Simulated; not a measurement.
All-electron atom: Fr11+ in [Xe] 4f14 5d8. Method: scalar-relativistic Kohn-Sham, PBE, spin-unpolarised, spherical densities, finite nucleus; Fermi nuclear charge, rms radius 5.6951 fm; computed with a radial shooting solver on a logarithmic mesh with Libxc functionals.

Unscreened Slater integrals over Kohn-Sham orbitals (eV). Empty in this configuration: 6s.

| integral | value |
|---|---|
| F0(5d,5d) | 25.317 |
| F2(5d,5d) | 13.559 |
| F4(5d,5d) | 9.2686 |
| F0(5d,5p) | 27.110 |
| F2(5d,5p) | 14.269 |
| G1(5d,5p) | 17.746 |
| G3(5d,5p) | 11.226 |
| F0(5d,5s) | 28.201 |
| G2(5d,5s) | 12.491 |
| F0(5d,4f) | 31.918 |
| F2(5d,4f) | 8.6905 |
| F4(5d,4f) | 4.2424 |
| G1(5d,4f) | 2.5692 |
| G3(5d,4f) | 2.6528 |
| G5(5d,4f) | 2.2001 |
| F0(5d,6s) | 19.161 |
| G2(5d,6s) | 3.5760 |
| F0(5p,5p) | 29.489 |
| F2(5p,5p) | 15.994 |
| F0(5p,5s) | 31.021 |
| G1(5p,5s) | 20.760 |
| F0(5p,4f) | 36.226 |
| F2(5p,4f) | 11.399 |
| G2(5p,4f) | 3.7295 |
| G4(5p,4f) | 3.3579 |
| F0(5p,6s) | 19.782 |
| G1(5p,6s) | 1.9633 |
| F0(5s,5s) | 32.935 |
| F0(5s,4f) | 39.662 |
| G3(5s,4f) | 4.7993 |
| F0(5s,6s) | 20.171 |
| G0(5s,6s) | 1.2224 |
| F0(4f,4f) | 62.570 |
| F2(4f,4f) | 31.953 |
| F4(4f,4f) | 20.555 |
| F6(4f,4f) | 14.942 |
| F0(4f,6s) | 21.752 |
| G3(4f,6s) | 0.91853 |
| F0(6s,6s) | 16.634 |

Derived for the open shells (J is the average intra-shell exchange parameter used in DFT+U). 5d: Racah B = F2/49 - 5 F4/441 = 0.1716 eV, C = 35 F4/441 = 0.7356 eV, C/B = 4.29, F4/F2 = 0.684, J = (F2 + F4)/14 = 1.631 eV.

Timing: the run behind this needed 0.14 s of wall time on one thread (processor not recorded).
